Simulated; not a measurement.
Values are calculated unless marked as measured or tabulated.
The radium ion Ra3+, 85 electrons, occupied as [Hg] 6p4.5 7s0.5 (fractional occupations, a model configuration).

Code: a radial shooting solver on a logarithmic mesh with Libxc functionals. Model: Dirac Kohn-Sham, BLYP, spin-unpolarised, spherical densities, finite nucleus; open shells fill j = l - 1/2 first; Fermi nuclear charge, rms radius 5.7211 fm.

Energy parts (eV):
part                       energy
total                  -681315.05
kinetic                 815268.29
electron-nucleus      -1739439.57
Hartree                 254881.76
exchange-correlation    -12025.54

Orbitals (lengths in bohr, moments of r in powers of bohr; r(90%) holds 90 % of the orbital's charge):
| orbital | occ. | eigenvalue (eV) | r(90%) | small-component weight |
|---|---|---|---|---|
| 1s1/2 | 2 | -103935.5 | 0.0269 | 1.15e-01 |
| 2s1/2 | 2 | -19104.80 | 0.0953 | 2.68e-02 |
| 2p1/2 | 2 | -18410.82 | 0.0829 | 2.70e-02 |
| 2p3/2 | 4 | -15335.06 | 0.0957 | 2.32e-02 |
| 3s1/2 | 2 | -4757.705 | 0.232 | 9.14e-03 |
| 3p1/2 | 2 | -4439.401 | 0.224 | 9.10e-03 |
| 3p3/2 | 4 | -3739.317 | 0.248 | 8.00e-03 |
| 3d3/2 | 4 | -3221.457 | 0.223 | 7.89e-03 |
| 3d5/2 | 6 | -3076.247 | 0.229 | 7.60e-03 |
| 4s1/2 | 2 | -1186.401 | 0.493 | 3.25e-03 |
| 4p1/2 | 2 | -1044.438 | 0.497 | 3.16e-03 |
| 4p3/2 | 4 | -866.1813 | 0.548 | 2.73e-03 |
| 4d3/2 | 4 | -636.2235 | 0.561 | 2.52e-03 |
| 4d5/2 | 6 | -603.1073 | 0.577 | 2.42e-03 |
| 4f5/2 | 6 | -302.0665 | 0.602 | 2.07e-03 |
| 4f7/2 | 8 | -293.8326 | 0.610 | 2.03e-03 |
| 5s1/2 | 2 | -267.1789 | 1.04 | 9.85e-04 |
| 5p1/2 | 2 | -214.2599 | 1.10 | 8.95e-04 |
| 5p3/2 | 4 | -175.0565 | 1.21 | 7.54e-04 |
| 5d3/2 | 4 | -98.0128 | 1.43 | 5.69e-04 |
| 5d5/2 | 6 | -92.4289 | 1.48 | 5.39e-04 |
| 6s1/2 | 2 | -59.4695 | 2.33 | 2.29e-04 |
| 6p1/2 | 2 | -44.8469 | 2.63 | 1.82e-04 |
| 6p3/2 | 2.5 | -38.4776 | 2.93 | 1.48e-04 |
| 6d3/2 | 0 | -21.3844 | 4.06 | 8.05e-05 |
| 6d5/2 | 0 | -20.7754 | 4.16 | 7.67e-05 |
| 7s1/2 | 0.5 | -20.6386 | 5.00 | 5.73e-05 |
| 7p1/2 | 0 | -16.6328 | 5.70 | 4.62e-05 |
| 7p3/2 | 0 | -15.2009 | 6.15 | 4.10e-05 |

The highest occupied level is 7s1/2 at -20.639 eV. The configuration is held as typed, so some empty levels lie below it. Summed over all electrons, <r^2> = 55.28 bohr^2, which gives a Langevin (diamagnetic) susceptibility term of -43.8 x 10^-6 cm^3/mol. The density falls to 0.001 e/bohr^3 at r = 4.11 bohr.

Run time: the run behind this took 0.25 s on one thread (processor not recorded).
